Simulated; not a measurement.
`[CH3][Al]([F])[F]` + H₂S → `[CH3][Al]([F])[SH]` + H–F at 400 K and 1 bar (ligand exchange at the Al–F bond).

Calculated with an electronic-structure code (gas phase, PBE0-D4/def2-TZVP geometries, no zero-point term in ΔE). CCSD(T)/CBS is the MP2 limit (def2-TZVPP, def2-QZVPP) plus CCSD(T) − MP2 in def2-TZVPP, frozen cores. This one scheme is used for every species. One conformer a species, not always the lowest.

| species | CCSD(T)/CBS energy (Eh) | H − E (kJ/mol) | S (J/(mol·K)) |
| --- | --- | --- | --- |
| `[CH3][Al]([F])[F]` | -481.63134 | 133.7 | 354.8 |
| H₂S | -398.97279 | 53.4 | 215.9 |
| `[CH3][Al]([F])[SH]` | -780.18144 | 156.3 | 378.0 |
| H–F | -100.39570 | 36.5 | 182.2 |

H − E and S are ideal-gas, rigid-rotor, harmonic terms from PBE0-D4/def2-TZVP, for one conformer and one mirror image of each species. 1 Eh = 2625.50 kJ/mol, R = 8.31446 J/(mol·K).

Q: By hand: ΔE, ΔH, ΔS and ΔG.

A: ΔE = (-780.18144) + (-100.39570) − (-481.63134) − (-398.97279) = 0.02699 Eh = 70.9 kJ/mol. Δ(H − E) = 156.3 + 36.5 − 133.7 − 53.4 = 5.7, so ΔH = 76.6 kJ/mol. ΔS = 378.0 + 182.2 − 354.8 − 215.9 = -10.5 J/(mol·K). ΔG = 76.6 − 400 × (-10.5)/1000 = 80.8 kJ/mol.

Q: By hand: the equilibrium constant, and the temperature at which ΔG would vanish if ΔH and ΔS stayed fixed.

A: log₁₀ K = −ΔG/(RT ln 10) = -10.6. ΔH and −TΔS have one sign here, so there is no such temperature.

The number of gas molecules stays the same, so ΔS is small and ΔH decides. A doubt of 5 kJ/mol in ΔE shifts log₁₀ K by 0.7 here. Other conformers and mirror images would add mixing entropy, several J/(mol·K) or more a flexible species. Modes under 60 cm⁻¹, often nearly free rotors, make the harmonic entropy too high. These are equilibria of isolated gas molecules and say nothing of rates. Largest T1 diagnostic: 0.012 (customary marks: 0.02 for closed shells, 0.045 for open ones).

ΔS is within the doubt of such terms, so its sign, and with it that verdict, could turn.

Wall times of runs on species here (2 to 8 atoms): PBE0-D4/def2-TZVPP single point (4 runs), 0.15 to 2.3 s each; CCSD(T)/def2-QZVPP single point (2 runs), 0.75 to 8 s each; PBE0-D4/def2-TZVP relaxation (4 runs), 0.6 to 74 s each; MP2/def2-QZVPP single point (2 runs), 9 to 14 s each; CCSD(T)/def2-TZVPP single point (4 runs), 0.25 to 39 s each; PBE0-D4/def2-TZVP vibrational analysis (4 runs), 1.2 to 75 s each. They ran on 2 threads (processor not recorded). The program was a development build.
